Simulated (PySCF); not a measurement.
**Fr⁷³⁺ (francium, charge +73) across methods**

[Ne] 3s2 3p2, high-spin 3P determinant. Computed with PySCF 2.14 in an even-tempered Gaussian basis (17 s from 24 bohr⁻², ratio 2.5; 12 p from 31 bohr⁻², ratio 2.5; 4 d from 120 bohr⁻², ratio 2.7; 4 f from 180 bohr⁻², ratio 2.7), with scalar relativity by spin-free X2C-1e.

```
method   E (hartree)  mean ε 3s α (eV)  mean ε 3s β (eV)  mean ε 3p α (eV)  Σ⟨r²⟩ (bohr²)   ⟨S²⟩
  BLYP     -17388.58          -10078.1          -10046.3           -9292.5         0.1342  2.000
r2SCAN     -17386.71          -10087.2          -10045.4           -9297.6         0.1343  2.000
  PBE0     -17386.68          -10101.6          -10060.1           -9310.4         0.1343  2.000
   LDA     -17372.80          -10071.3          -10041.6           -9288.0         0.1343  2.000
   UHF  -17384.35075          -10172.5          -10102.3           -9365.2         0.1343  2.000
revPBE     -17388.21          -10078.0          -10044.9           -9291.9         0.1343  2.000
```

Question: Estimate the same row for PBE.

Answer: E (hartree) = -17387.27; mean ε 3s α (eV) = -10077.5; mean ε 3s β (eV) = -10045.3; mean ε 3p α (eV) = -9291.7; Σ⟨r²⟩ (bohr²) = 0.1343; ⟨S²⟩ = 2.000.

Spin-orbit coupling is strong in this species (close to jj coupling), so the high-spin LS determinant is a model state, not a physical level.
